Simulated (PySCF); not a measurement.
Nuclear repulsion and electron count by hand

System: F4V (SMILES [F][V+]([F])([F])[F]), charge +1, singlet, geometry from GFN2-xTB (such geometries of metal compounds can be far from the true shape) (the multiplicity is a formal guess). Level: DF-B3LYP/aug-cc-pVDZ run with PySCF. Sums are taken with unrounded values, so a last digit can differ.

Coordinates (Å):

```
atom         x         y         z
----  --------  --------  --------
V1     0.00000   0.00000   0.00000
F2     1.05787   0.73619  -0.92212
F3     0.75522  -0.97143   0.99867
F4    -0.99429  -0.84029  -0.90370
F5    -0.81880   1.07553   0.82715
```

**Question.** Work out the nuclear repulsion energy and the numbers of alpha and beta electrons.

**Answer.** In atomic units each pair adds Z_i Z_j / r_ij, with r in bohr (1 bohr = 0.529177 Å).
| pair | r (Å) | r (bohr) | Z_i Z_j | term (Eh) |
|---|---|---|---|---|
| V1-F2 | 1.5847 | 2.9947 | 207 | 69.1218 |
| V1-F3 | 1.5847 | 2.9947 | 207 | 69.1218 |
| V1-F4 | 1.5847 | 2.9947 | 207 | 69.1218 |
| V1-F5 | 1.5847 | 2.9947 | 207 | 69.1218 |
| F2-F3 | 2.5879 | 4.8903 | 81 | 16.5632 |
| F2-F4 | 2.5879 | 4.8903 | 81 | 16.5632 |
| F2-F5 | 2.5879 | 4.8903 | 81 | 16.5632 |
| F3-F4 | 2.5879 | 4.8903 | 81 | 16.5632 |
| F3-F5 | 2.5879 | 4.8903 | 81 | 16.5632 |
| F4-F5 | 2.5879 | 4.8903 | 81 | 16.5632 |
The sum is 375.8668 Eh; PySCF gives 375.8668 Eh. The atomic numbers add up to 59, so at charge +1 there are 58 electrons; multiplicity 1 means 0 unpaired, so 29 alpha and 29 beta.
